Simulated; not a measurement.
Al2(mu-F)2(OH)4 (Al2F2H4O4), SMILES [OH][Al]([OH])[F].[OH][Al]([OH])[F] (of the two monomers; the molecule is their bridged dimer), neutral, multiplicity 1.

Geometry optimised at B3LYP-D3(BJ)/def2-SVP. The isomer is the one that the SMILES or the coordinates give; other isomers of the formula were not compared. One conformer was computed; it need not be the lowest.

Two levels are set side by side: PBE/def2-SVPD and CAM-B3LYP/def2-SVPD. Energy differences of separate SCF runs at the same geometry; the states with an electron removed or added have multiplicity 2 and 2. Differences are taken from unrounded values.

```tsv
quantity	CAM-B3LYP
vertical ionisation energy (eV)	11.61
vertical singlet–triplet gap (eV)	7.48
```

### Question
What does PBE give, and how far is it from CAM-B3LYP? (Estimate from the structure and the level; the computed values follow.)

### Answer

| quantity | PBE | PBE minus CAM-B3LYP |
|---|---|---|
| vertical ionisation energy (eV) | 10.06 | -1.55 |
| vertical singlet–triplet gap (eV) | 5.99 | -1.49 |
